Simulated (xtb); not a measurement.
C8H14Pt, triplet, at the geometry of the source list (GFN-xTB shapes and energies of metal compounds can be far from the true ones) (the multiplicity is a formal guess). Base run: GFN0-xTB (xtb).

Here is a job for xtb.
```
$ xtb mol.xyz --gfn 0 --uhf 2 --json

# file mol.xyz
23

Pt     0.16180000     0.05100000     0.01550000
C     -1.39160000    -1.62860000     0.38650000
C     -1.37300000    -1.34080000    -1.00580000
C     -1.84130000    -0.01870000    -1.17920000
C     -2.10100000     0.53040000     0.09820000
C     -1.84340000    -0.47870000     1.06440000
H     -1.23010000    -2.59980000     0.82940000
H     -1.21520000    -2.06330000    -1.79310000
H     -2.05930000     0.45690000    -2.12360000
H     -2.59460000     1.47210000     0.28690000
H     -2.07700000    -0.41960000     2.11710000
C      0.96750000     1.21530000     1.51580000
H      0.85600000     0.66300000     2.45400000
H      0.37610000     2.13480000     1.57180000
H      2.01590000     1.48720000     1.39820000
C      1.14640000     1.26460000    -1.32800000
H      0.61060000     2.21940000    -1.36410000
H      1.07810000     0.77940000    -2.30750000
H      2.19560000     1.46660000    -1.11470000
C      1.86210000    -1.11470000     0.10710000
H      1.87550000    -1.74680000    -0.78490000
H      1.77310000    -1.75130000     0.99200000
H      2.80770000    -0.57850000     0.16400000
```

Each row names what was changed in the base input (with any setting that the change needs).

```csv
change,ΔE vs base (kcal/mol)
base,0.000
file = coord,0.000
etemp = 10000,-83.5
```
